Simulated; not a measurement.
A set of 12 reactions (ligand exchange), with CCSD(T)/CBS values in kJ/mol:

| reaction | ΔE |
| --- | --- |
| `C[CH2][GaH][Cl]` + `[SiH3][SeH]` → `[SiH3][Se][GaH][Cl]` + `CC` | -126.3 |
| `C[BH][AlH2]` + `CC(N)=S` → `CC(=S)[NH][AlH2]` + `BC` | -128.4 |
| `NCB(O)O` + `CC(C)[TeH]` → `CC(C)[Te]B(O)O` + CH₃NH₂ | -29.0 |
| `O[SiH2]OCS` + `O[Si](F)(Cl)Cl` → `O[SiH2]O[Si](F)(Cl)Cl` + `OCS` | -7.3 |
| `N[SiH2]N[SiH2]Cl` + H–F → `F[SiH2]Cl` + `N[SiH2]N` | -62.1 |
| `[CH3][AlH][O][SiH2]C` + `O[SiH](F)F` → `[CH3][AlH][O][SiH](F)F` + `C[SiH2]O` | -5.7 |
| `OB(O)O[Si](Cl)(Cl)Cl` + H₂S → `S[Si](Cl)(Cl)Cl` + `OB(O)O` | 50.0 |
| `NC[SiH2][AlH2]` + `N=C=CO` → `N=C=C[O][AlH2]` + `NC[SiH3]` | -146.1 |
| `FC(F)[SiH2][SiH3]` + `O=C(O)O` → `O=C(O)O[SiH2][SiH3]` + `FCF` | -111.9 |
| `N[SiH]([SiH3])BF` + `NC[SiH2]S` → `NC[SiH2]S[SiH3]` + `N[SiH2]BF` | -59.7 |
| `CCO[SiH2]Cl` + `S[SiH](Cl)Cl` → `Cl[SiH2]S[SiH](Cl)Cl` + `CCO` | 42.4 |
| `C=N[SiH2]C` + `O[SiH3]` → `C[SiH2]O[SiH3]` + `C=N` | -73.9 |

Isolated molecules relaxed with PBE0-D4/def2-TZVP; ΔE leaves out vibrations. CCSD(T)/CBS adds triple-zeta CCSD(T) − MP2 to the extrapolated MP2 energy (def2 sets, frozen cores). This one scheme is used for every species. DFT in def2-TZVPP. Elements past krypton have def2 core potentials. For Ga, Se, Te outer-core shells are correlated without core-valence functions, which leaves a few kJ/mol of doubt a bond. Scalar relativity is left out up to krypton. Each species was taken in one conformer, which may not be the lowest.

(1) Give the mean, mean absolute and largest difference (level minus CCSD(T)/CBS, kJ/mol) for: r2SCAN-D4, PBE0-D4, ωB97X-V, ωB97M-V, B2PLYP, PBE, r2SCAN, PBE0, HF/def2-TZVPP, MP2/def2-TZVPP, SCS-MP2/def2-TZVPP, HF/def2-QZVPP, HF/CBS(def2), CCSD/CBS(def2). (Estimate.)

The largest T1 diagnostic in the set is 0.017, for `CC(=S)[NH][AlH2]` (customary mark 0.02).

CCSD(T)/CBS is a level of theory with its own doubt, and the functionals carry their triple-zeta basis error, so these figures describe this set and don't rank the functionals.

## Answers

(1) The calculation gave: 
| level | mean | mean absolute | largest |
| --- | --- | --- | --- |
| r2SCAN-D4 | 1.5 | 3.8 | -7.5 |
| PBE0-D4 | 3.5 | 7.6 | 17.1 |
| ωB97X-V | 2.1 | 3.1 | 7.0 |
| ωB97M-V | 1.0 | 3.0 | 8.2 |
| B2PLYP | -0.2 | 3.3 | -11.0 |
| PBE | 6.0 | 11.4 | 21.7 |
| r2SCAN | 1.6 | 4.4 | -10.2 |
| PBE0 | 4.2 | 8.2 | 17.9 |
| HF/def2-TZVPP | -2.9 | 11.5 | 24.3 |
| MP2/def2-TZVPP | -3.1 | 4.5 | -11.0 |
| SCS-MP2/def2-TZVPP | -2.6 | 4.5 | -12.1 |
| HF/def2-QZVPP | -3.3 | 12.4 | 25.9 |
| HF/CBS(def2) | -3.4 | 12.6 | 26.2 |
| CCSD/CBS(def2) | 0.0 | 2.0 | 4.1 |

Wall-clock times of runs on species here (2 to 16 atoms): PBE0-D4/def2-TZVPP single point (48 runs), 0.15 to 8.5 s each on 2 to 4 threads, plus one NVIDIA H100 GPU for 6 of the runs; wB97X-V/def2-TZVPP single point (48 runs), 0.4 to 17 s each on 2 to 4 threads, plus one NVIDIA H100 GPU for 6 of the runs; MP2/def2-QZVPP single point (37 runs), 3.3 to 43 s each on 2 to 4 threads, plus one NVIDIA H100 GPU for 7 of the runs; PBE0-D4/def2-TZVP vibrational analysis (32 runs), 1.2 s to 6.1 min each on 2 to 4 threads, plus one NVIDIA H100 GPU for 2 of the runs. They ran on various AMD EPYC, Arm Neoverse and Intel Xeon processors (where recorded). Some hosts and some GPUs were shared, so the times are rough. The program was a development build.
